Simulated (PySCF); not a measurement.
Input for PySCF:
```python
from pyscf import gto, scf, dft

mol = gto.Mole()
mol.atom = '''
    Ge    1.86785612    0.12759282    0.20684174
    O     0.18423829    0.03959852    0.64719674
    Si   -1.26910443   -0.06001891   -0.16471221
    C    -1.54015291   -1.88587210   -0.77350414
    C    -2.52945986    0.30344109    1.24818532
    C    -1.43775904    1.12518577   -1.61548663
    H     2.21767445   -1.09544679   -0.60866805
    H     2.18464893    1.39912438   -0.53269120
    H     2.55138892    0.01520487    1.52979352
    H    -2.50556133   -2.03069840   -1.22800969
    H    -1.38460683   -2.55345119    0.05642182
    H    -0.75917494   -2.07579146   -1.51025733
    H    -2.41118729   -0.31424172    2.10789428
    H    -3.56026939    0.28344035    0.91477658
    H    -2.44960930    1.36127473    1.58492198
    H    -0.66262625    0.93995627   -2.34651521
    H    -1.15759405    2.15878578   -1.25018431
    H    -2.41616741    1.10027127   -2.04903584
'''
mol.basis = 'sto-3g'
mol.verbose = 4
mol.build()

mf = dft.RKS(mol)
mf.xc = 'pbe'
mf.kernel()
g = mf.nuc_grad_method()
grad = g.kernel()
```

Question: What does this run give for the total energy, HOMO-LUMO gap, dipole moment, number of basis functions, HOMO energy, Mulliken (on the basis functions themselves) charges in atom order?

Answer: 
The total energy is -2532.7717 Eh, the HOMO-LUMO gap is 6.24 eV and the dipole moment is 0.92 D. The number of basis functions is 59, the HOMO energy comes out as -1.66 eV and the Mulliken (on the basis functions themselves) charges in atom order comes out as Ge1 0.44, O2 -0.45, Si3 0.82, C4 -0.41, C5 -0.41, C6 -0.42, H7 -0.08, H8 -0.08, H9 -0.08, H10 0.08, H11 0.08, H12 0.07, H13 0.08, H14 0.07, H15 0.07, H16 0.08, H17 0.07, H18 0.08.

Question: Roughly what does it cost on one core?

Answer: around 30 core-seconds (rough).
